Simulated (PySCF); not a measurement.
A species of formula C6H15O2P has this rotational fingerprint, computed with PBE0/pcSseg-1 in PySCF (dipole) on a GFN2-xTB geometry, gas phase:

- Rotational constants: A = 1421, B = 1079, C = 861.7 MHz
- Dipole components: |μa| = 3.29 D, |μb| = 0.40 D, |μc| = 2.09 D
- Inertial defect: -237.35 u·Å²
- κ: -0.22

**Question.** Which candidate fits, each taken in the one conformer that was computed?
A. `[CH3:1][CH2:2][P@:3](=[O:4])([OH:5])[CH2:6][CH:7]([CH3:8])[CH3:9]` with C1–C2–P3–O4 52°, C2–P3–O5–H 122°, C2–P3–C6–C7 -61°, P3–C6–C7–C8 172°
B. `[CH3:1][O:2][CH2:3][CH2:4][P@@H:5](=[O:6])[CH:7]([CH3:8])[CH3:9]` with C1–O2–C3–C4 -162°, O2–C3–C4–P5 45°, C3–C4–P5–O6 49°, C4–P5–C7–C8 178°
C. `[CH3:1][CH2:2][P:3](=[O:4])([CH2:5][CH3:6])[CH2:7][O:8][CH3:9]` with C1–C2–P3–O4 173°, C2–P3–C5–C6 173°, C2–P3–C7–O8 64°, P3–C7–O8–C9 180°
D. `[CH3:1][CH:2]([CH3:3])[P@H:4](=[O:5])[CH2:6][CH2:7][CH2:8][OH:9]` with C1–C2–P4–O5 -64°, C2–P4–C6–C7 -155°, P4–C6–C7–C8 -42°, C6–C7–C8–O9 66°, C7–C8–O9–H -151°
E. `[CH3:1][CH2:2][CH2:3][P@@H:4](=[O:5])[CH2:6][CH2:7][CH2:8][OH:9]` with C1–C2–C3–P4 172°, C2–C3–P4–O5 -54°, C3–P4–C6–C7 45°, P4–C6–C7–C8 59°, C6–C7–C8–O9 -71°

**Answer.** C. It is CCP(=O)(CC)COC, an asymmetric top, point group C1. The candidates at the same level (rigid rotor, commonest isotopes):

| SMILES | A (MHz) | B (MHz) | C (MHz) | μa (D) | μb (D) | μc (D) | Δ (u·Å²) | point group | rotor |
| --- | --- | --- | --- | --- | --- | --- | --- | --- | --- |
| CC(C)[P@H](=O)CCCO | 2644 | 845.8 | 748.8 | 1.01 | 2.16 | 1.39 | -113.69 | C1 | asymmetric top |
| CCC[P@@H](=O)CCCO | 1646 | 892.8 | 725.4 | 3.79 | 3.89 | 0.16 | -176.47 | C1 | asymmetric top |
| CCP(=O)(CC)COC | 1421 | 1079 | 861.7 | 3.29 | 0.40 | 2.09 | -237.35 | C1 | asymmetric top |
| COCC[P@@H](=O)C(C)C | 2682 | 784.2 | 693.4 | 0.10 | 2.93 | 0.67 | -104.06 | C1 | near-prolate asymmetric top |
| CC[P@](=O)(O)CC(C)C | 2191 | 793.3 | 775.5 | 0.59 | 0.99 | 2.19 | -216.04 | C1 | near-prolate asymmetric top |

`COCC[P@@H](=O)C(C)C` has A 89 % too high; `CC(C)[P@H](=O)CCCO` has A 86 % too high; `CCC[P@@H](=O)CCCO` has B 17 % too low; `CC[P@](=O)(O)CC(C)C` has A 54 % too high. No structure here is proved a minimum.

Time and hardware: 5 timed runs behind this (PBE0/pcSseg-1 NMR shielding; inputs of 24 atoms) took 46 s to 2.8 min of wall time each (median 2.3 min), on one thread of AMD EPYC 9R14 or Arm Neoverse V1 (where recorded). Some hosts were shared with other jobs.
